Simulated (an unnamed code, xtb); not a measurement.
One start relaxed at several levels (xtb for GFN2-xTB, else the unnamed code in def2-TZVP; the unnamed code runs restricted): C2H8GaN (intended: SMILES C[CH2][GaH][NH2]), force-field geometry of the drawing.

```xyz
12

C     -0.3173    -1.0541     1.5811
C      0.3407    -0.8737     0.2192
Ga    -0.2291     0.8323    -0.5243
N      0.6323     1.6791    -1.9079
H      0.0864    -1.8921     2.1448
H     -1.4149    -1.1586     1.3640
H     -0.2074    -0.0704     2.0957
H      1.4466    -0.8676     0.2871
H      0.0243    -1.7325    -0.4096
H     -1.5348     1.5934     0.1161
H      1.0598     1.0748    -2.6290
H      0.1134     2.4692    -2.3372
```
Charge 0, spin multiplicity 1.

Bonds are judged by distance (1.2 times the sum of covalent radii, 1.32 for bridging hydrogen, 1.5 where pieces are held stiffly; atoms across a flat four-ring of two O, N, S or halogen bridges, and doubly bridged s-block atoms, are not joined).

```
level                                                    first stationary point  lowering from it (kcal/mol)  final structure  point group  C–C bonds (Å)  C–Ga bonds (Å)  Ga–N bonds (Å)  lowest mode (cm⁻¹)  rough cost (core-s, shared machine)
--------  ---------------------------------------------------------------------  ---------------------------  ---------------  -----------  -------------  --------------  --------------  ------------------  -----------------------------------
GFN2-xTB                                                                minimum                          0.0       same bonds           C1          1.531           2.041           1.816                  20                                    -
PBE        very flat minimum (lowest mode 8 cm⁻¹; its symmetry is not resolved)                          0.0       same bonds           C1          1.533           1.988           1.836                   8                                  300
PBE0      very flat minimum (lowest mode 10 cm⁻¹; its symmetry is not resolved)                          0.0       same bonds           C1          1.525           1.974           1.821                  10                                  500
```

PBE: Another start of this set ends 0.33 kcal/mol lower at this level (same bonds; that end against this one: another conformation, C–C–Ga–N torsions 0° against 168°; Cs).
PBE0: Another start of this set ends 0.33 kcal/mol lower at this level (same bonds; that end against this one: another conformation, C–C–Ga–N torsions 0° against 169°; Cs).
